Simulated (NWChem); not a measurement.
|  | SMILES | formula | geometry optimised at |
|---|---|---|---|
| A | Cl[SiH]1N=CC=N1 | C2H3ClN2Si | PBE0/def2-SVP |
| B | [CH3][Zn][CH3] | C2H6Zn | PBE0/def2-SVP |
| C | O[SiH3] | SiH4O | PBE0/def2-SVP |
| D | N#Cc1ccccc1 | C7H5N | PBE0/def2-SVP |

Rank by dipole moment, lowest first, as NWChem gives it at B3LYP/def2-SVP. Flexible species stand in one conformer each, which need not be the lowest.

B (0.00 D), C (1.39 D), A (1.97 D), D (4.40 D)
